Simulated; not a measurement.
A structure relaxed at PBE-D4/def2-SVP, charge 0, singlet:

```xyz
13

Cr   -0.0014    0.0012   -0.0005
C    -0.0620    1.6396   -0.9484
O    -0.0969    2.6399   -1.5296
C     0.0621   -1.6367    0.9472
O     0.1027   -2.6371    1.5281
C     0.0924    0.9486    1.6364
O     0.1517    1.5250    2.6384
C    -0.0935   -0.9490   -1.6358
O    -0.1485   -1.5308   -2.6349
C     1.8887    0.0076   -0.1118
O     3.0442    0.0097   -0.1795
C    -1.8920   -0.0064    0.1110
O    -3.0474   -0.0117    0.1794
```

(1) Give its formula, name or SMILES and point group.

(2) Summarise the bond lengths by kind (pairs closer than 1.2 times the sum of covalent radii, bridged metal pairs left out).

## Answers

(1) Cr(CO)6 (CrC6O6). Point group Oh (tolerance 0.1 Å).

(2) 6 × C–Cr 1.89 Å; 6 × C–O 1.16 Å. The metal has 6 neighbours: C 1.89 Å, C 1.89 Å, C 1.89 Å, C 1.89 Å, C 1.89 Å, C 1.89 Å.

The restricted singlet is unstable towards broken spin symmetry in Hartree–Fock (as tested in another run); at PBE-D4/def2-SVP this wasn't settled.

Cost: the PBE-D4/def2-SVP relaxation behind this (13 atoms in its input) took 14 s on 4 threads of Intel Xeon Platinum 8259CL. The command was `dft run in.yaml --threads 4 --pin off --events-out ev --progress --plain --max-ram 9574MiB`. The host was shared with other jobs. The program was a development build.
